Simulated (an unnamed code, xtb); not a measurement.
One start relaxed at several levels (xtb for GFN2-xTB, else the unnamed code in def2-TZVP; the unnamed code runs unrestricted): Ga(Me)2 (intended: SMILES [CH3][Ga][CH3]), bond C2-H4 stretched by 0.9 A.

```xyz
9

Ga     0.4222     1.0375     0.0895
C     -0.5342     0.2898    -1.7001
H      0.0667     0.4866    -2.5905
H     -2.3337     1.0980    -1.9648
H     -0.6500    -0.7911    -1.5885
C      0.7190    -0.3388     1.7288
H      1.4025    -1.1304     1.4087
H     -0.2342    -0.7979     2.0050
H      1.1420     0.1464     2.6119
```
Charge 0, spin multiplicity 2.

Saddle points are followed down their imaginary modes. Bonds are judged by distance (1.2 times the sum of covalent radii, 1.32 for bridging hydrogen, 1.5 where pieces are held stiffly; atoms across a flat four-ring of two O, N, S or halogen bridges, and doubly bridged s-block atoms, are not joined).

The multiplicity alone is fixed; the levels may sit in different spatial states.

```tsv
level	first stationary point	lowering from it (kcal/mol)	final structure	point group	C–Ga bonds (Å)	C–H bonds (Å)	lowest mode (cm⁻¹)	rough cost (core-s, shared machine)
GFN2-xTB	probably a shallow saddle point (42i cm⁻¹; another run reaches a lower structure with the same bonds)	0.1	same bonds	Cs	2.158	1.091 to 1.092	28	-
PBE	minimum	0.0	same bonds	Cs	2.019	1.096 to 1.102	38	300
B3LYP (VWN5)	minimum	0.0	same bonds	Cs	2.023	1.088 to 1.094	40	400
```

GFN2-xTB: This xTB method has no spin polarisation; the multiplicity only sets the occupations.
PBE, B3LYP (VWN5): At the end point <S²> = 0.75.
